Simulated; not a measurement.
All-electron atom: Mt in [Hg] 5f14 6p4 6d7 7s2 7d2 (a chosen configuration; the ground configuration is not known). All-electron calculation, scalar-relativistic Kohn-Sham, PBE, spin-unpolarised, spherical densities, finite nucleus; Fermi nuclear charge, rms radius 6.02 fm (estimated from 0.836 A^(1/3) + 0.57 fm). Program: a radial shooting solver on a logarithmic mesh with Libxc functionals.

Local quantities along the radius. ELF = 1/(1 + alpha^2) is the electron localisation function; alpha = (tau - tau_W)/tau_unif compares the Pauli kinetic energy density with that of the uniform gas. tau is taken from the large components.

```
   r/bohr * ELF (the largest magnitude, 1, reaches the edge; | marks zero)
 0.001096 |                                                      *
 0.001296 |                                                      *
 0.001546 |                                                      *
 0.001829 |                                                      *
  0.00218 |                                                      *
 0.002579 |                                                      *
 0.003076 |                                                      *
 0.003638 |                                                      *
 0.004339 |                                                     *
 0.005132 |                                                    *
  0.00612 |                                                   *
 0.007239 |                                               *
 0.008633 |                                       *
  0.01021 |                             *
  0.01218 |                    *
   0.0144 |                 *
  0.01718 |                    *
  0.02032 |                           *
  0.02423 |                                    *
  0.02866 |                                        *
  0.03418 |                                        *
  0.04043 |                                  *
  0.04821 |                        *
  0.05703 |                  *
    0.068 |                      *
  0.08044 |                                *
  0.09592 |                                     *
   0.1135 |                                  *
   0.1353 |                       *
   0.1601 |                  *
   0.1909 |                           *
   0.2258 |                                    *
   0.2692 |                                    *
   0.3185 |                         *
   0.3798 |               *
   0.4492 |                       *
   0.5357 |                                  *
   0.6337 |                                  *
   0.7556 |                            *
   0.8939 |                       *
    1.066 |                      *
    1.261 |                      *
    1.503 |                       *
    1.779 |                       *
    2.121 |                       *
    2.509 |                     *
    2.992 |           *
    3.539 |  *
     4.22 |*
    4.992 | *
    5.952 |   *
    7.041 |   *
    8.396 |   *
    9.932 | *
    11.84 |*
    14.01 *
    16.71 *
    19.76 *
```

On this mesh the ELF has minima near r = 0.014, 0.057, 0.16, 0.38, 4.2 bohr, which separate the shells, and maxima near 0.029 (0.74), 0.096 (0.69), 0.23 (0.68), 0.54 (0.63), 2.1 (0.44).

Self-consistent cycle (total energy in hartree, residual of the potential): 1: -43585.90404, 2e+01; 2: -43588.65147, 1e+01; 3: -43585.93314, 2e+00; 4: -43585.02236, 2e-01; 5: -43585.01594, 2e-02; 6: -43585.02395, 2e-03; 7: -43585.02422, 6e-04; 8: -43585.02429, 4e-04; 9: -43585.02428, 6e-05; 10: -43585.02428, 2e-05; 11: -43585.02428, 1e-06; 12: -43585.02428, 2e-07; 13: -43585.02428, 8e-08; 14: -43585.02428, 1e-08.

Time and hardware: the run behind this needed 0.22 s (wall time) on one thread (processor not recorded).
